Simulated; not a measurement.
`N=C[CH2][SnH3]` + H–F → `N=CCF` + `[SnH4]`  (substitution at a C–Sn bond)

Gas-phase electronic energies from the program, PBE0-D4/def2-TZVP geometries. CCSD(T)/CBS is the MP2 limit (def2-TZVPP, def2-QZVPP) plus CCSD(T) − MP2 in def2-TZVPP, frozen cores. This one scheme is used for every species. DFT in def2-TZVPP. def2 core potentials past Kr. For Sn outer-core shells are correlated without core-valence functions, which leaves a few kJ/mol of doubt a bond. One conformer a species, not always the lowest.

```tsv
level	ΔE (kJ/mol)
B2PLYP	67.7
PBE	63.6
SCS-MP2/def2-TZVPP	80.5
CCSD/def2-TZVPP	72.0
```

Task: What does CCSD(T)/CBS give? (Best estimate.)

Result: the program gave: +86.3 kJ/mol. The listed levels differ from it by -18.6, -22.7, -5.8, -14.3 kJ/mol.

Largest T1 diagnostic among the species: 0.013.

In def2-TZVPP, CCSD(T) changes the Hartree–Fock value by +32.9 kJ/mol (the triples alone add +4.1 kJ/mol) and MP2 changes it by +51.2 kJ/mol. The D4 term adds +9.8 kJ/mol with B3LYP and +5.5 kJ/mol with PBE0; it sums over pairs of atoms, weighted by their polarisabilities, and B3LYP, whose exchange is more repulsive, gets the larger term.

B3LYP here is the variant with VWN-RPA as its local correlation; programs differ in this.

CCSD(T)/CBS has its own doubt, a few kJ/mol and more with outer-core shells, so smaller differences from it don't rank the levels.

Wall times of runs on species here (2 to 11 atoms): PBE0-D4/def2-TZVPP single point (4 runs), 0.15 to 2.6 s each; CCSD(T)/def2-TZVPP single point (4 runs), 0.25 s to 2.7 min each. They ran on 2 to 4 threads of various AMD EPYC and Arm Neoverse processors (where recorded). Some hosts were shared, so the times are rough. The program was a development build.
